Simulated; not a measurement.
Values are calculated unless marked as measured or tabulated.
All-electron atom: Ac4.25+ in [Hg] 6p(up 2.75, down 2) (fractional occupations, a model configuration).

Level of theory: scalar-relativistic Kohn-Sham, PBE, spin-polarised, spherical densities, finite nucleus; Fermi nuclear charge, rms radius 5.6697 fm (a radial shooting solver on a logarithmic mesh with Libxc functionals).

Energy parts (hartree):
part                       energy
total                 -25687.9920
kinetic                29787.0224
electron-nucleus      -64543.6126
Hartree                 9512.0504
exchange-correlation    -443.4522

Orbitals (lengths in bohr, moments of r in powers of bohr; r(max) is where P^2 peaks):
[
 {"orbital": "1s up", "occ.": "1", "eigenvalue (hartree)": "-3933.238", "<r^4>": "2.334e-07", "r(max)": "0.008618"},
 {"orbital": "1s down", "occ.": "1", "eigenvalue (hartree)": "-3933.236", "<r^4>": "2.334e-07", "r(max)": "0.008618"},
 {"orbital": "2s up", "occ.": "1", "eigenvalue (hartree)": "-727.3704", "<r^4>": "0.00003248", "r(max)": "0.05080"},
 {"orbital": "2s down", "occ.": "1", "eigenvalue (hartree)": "-727.3699", "<r^4>": "0.00003248", "r(max)": "0.05080"},
 {"orbital": "2p up", "occ.": "3", "eigenvalue (hartree)": "-611.4289", "<r^4>": "0.00002864", "r(max)": "0.04303"},
 {"orbital": "2p down", "occ.": "3", "eigenvalue (hartree)": "-611.4281", "<r^4>": "0.00002864", "r(max)": "0.04303"},
 {"orbital": "3s up", "occ.": "1", "eigenvalue (hartree)": "-182.4711", "<r^4>": "0.001149", "r(max)": "0.1435"},
 {"orbital": "3s down", "occ.": "1", "eigenvalue (hartree)": "-182.4704", "<r^4>": "0.001149", "r(max)": "0.1435"},
 {"orbital": "3p up", "occ.": "3", "eigenvalue (hartree)": "-149.9811", "<r^4>": "0.001339", "r(max)": "0.1455"},
 {"orbital": "3p down", "occ.": "3", "eigenvalue (hartree)": "-149.9803", "<r^4>": "0.001339", "r(max)": "0.1455"},
 {"orbital": "3d up", "occ.": "5", "eigenvalue (hartree)": "-120.2527", "<r^4>": "0.001031", "r(max)": "0.1188"},
 {"orbital": "3d down", "occ.": "5", "eigenvalue (hartree)": "-120.2520", "<r^4>": "0.001031", "r(max)": "0.1188"},
 {"orbital": "4s up", "occ.": "1", "eigenvalue (hartree)": "-46.41160", "<r^4>": "0.02372", "r(max)": "0.3204"},
 {"orbital": "4s down", "occ.": "1", "eigenvalue (hartree)": "-46.41050", "<r^4>": "0.02372", "r(max)": "0.3204"},
 {"orbital": "4p up", "occ.": "3", "eigenvalue (hartree)": "-35.77817", "<r^4>": "0.03251", "r(max)": "0.3409"},
 {"orbital": "4p down", "occ.": "3", "eigenvalue (hartree)": "-35.77701", "<r^4>": "0.03251", "r(max)": "0.3409"},
 {"orbital": "4d up", "occ.": "5", "eigenvalue (hartree)": "-24.55644", "<r^4>": "0.04154", "r(max)": "0.3445"},
 {"orbital": "4d down", "occ.": "5", "eigenvalue (hartree)": "-24.55516", "<r^4>": "0.04154", "r(max)": "0.3445"},
 {"orbital": "4f up", "occ.": "7", "eigenvalue (hartree)": "-12.48407", "<r^4>": "0.05177", "r(max)": "0.3020"},
 {"orbital": "4f down", "occ.": "7", "eigenvalue (hartree)": "-12.48270", "<r^4>": "0.05176", "r(max)": "0.3020"},
 {"orbital": "5s up", "occ.": "1", "eigenvalue (hartree)": "-11.06532", "<r^4>": "0.4564", "r(max)": "0.6740"},
 {"orbital": "5s down", "occ.": "1", "eigenvalue (hartree)": "-11.06240", "<r^4>": "0.4563", "r(max)": "0.6740"},
 {"orbital": "5p up", "occ.": "3", "eigenvalue (hartree)": "-7.85362", "<r^4>": "0.7544", "r(max)": "0.7483"},
 {"orbital": "5p down", "occ.": "3", "eigenvalue (hartree)": "-7.85080", "<r^4>": "0.7532", "r(max)": "0.7484"},
 {"orbital": "5d up", "occ.": "5", "eigenvalue (hartree)": "-4.35508", "<r^4>": "1.650", "r(max)": "0.8559"},
 {"orbital": "5d down", "occ.": "5", "eigenvalue (hartree)": "-4.35034", "<r^4>": "1.638", "r(max)": "0.8558"},
 {"orbital": "6s up", "occ.": "1", "eigenvalue (hartree)": "-2.84884", "<r^4>": "10.37", "r(max)": "1.451"},
 {"orbital": "6s down", "occ.": "1", "eigenvalue (hartree)": "-2.82765", "<r^4>": "10.34", "r(max)": "1.448"},
 {"orbital": "6p up", "occ.": "2.75", "eigenvalue (hartree)": "-2.04706", "<r^4>": "20.94", "r(max)": "1.707"},
 {"orbital": "6p down", "occ.": "2", "eigenvalue (hartree)": "-2.02321", "<r^4>": "21.11", "r(max)": "1.705"}
]

The highest occupied level is 6p down at -55.054 eV. The density falls to 0.001 e/bohr^3 at r = 3.49 bohr. Summed over all electrons, <r^2> = 45.25 bohr^2, which gives a Langevin (diamagnetic) susceptibility term of -35.8 x 10^-6 cm^3/mol. The electron density at the nucleus is 5.31e+06 e/bohr^3 (large components only). Spin moment in Bohr magnetons: 0.75.

Run time: the calculation behind this took 0.38 s of wall time on one thread (processor not recorded).
